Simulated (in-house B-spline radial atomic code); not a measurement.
# Th⁷³⁺: [Ne] 3s2 (3p1/2)2 (3p3/2)3

All numbers are computed (Dirac-Hartree-Fock, average of the jj configuration; Fermi nucleus of rms radius 5.7848 fm) with a radial B-spline atomic code at the basis-set limit, not measured.

Z_r = [3n² - l(l+1)]/(2<r>); Z_e = n√(-2ε); the last column is Slater's effective charge. Values are occupation-weighted means over j. An effective charge above Z reflects the relativistic contraction of the inner shells.

| shell | electrons | ε (eV) | <r> (bohr) | Z_r | Z_e | Slater |
| --- | --- | --- | --- | --- | --- | --- |
| 1s | 2 | -116830 | 0.0141 | 106.38 | 92.66 | 89.70 |
| 2s | 2 | -26806 | 0.05789 | 103.64 | 88.77 | 85.85 |
| 2p | 6 | -23751 | 0.05347 | 93.52 | 83.56 | 85.85 |
| 3s | 2 | -10598 | 0.143 | 94.38 | 83.73 | 79.10 |
| 3p | 5 | -9759.4 | 0.1424 | 87.79 | 80.35 | 79.10 |

The least bound orbital is 3p3/2 at -9388 eV, and it is also the most diffuse (<r> = 0.1482 bohr).

For the 1s electron the small component carries 12.1 % of the norm, the zero-frequency Breit interaction raises the level by 467.1 eV, self-energy by 320.4 eV, and vacuum polarisation lowers it by 77.35 eV.

The run behind this took 0.24 s (wall time) on one thread (processor not recorded).
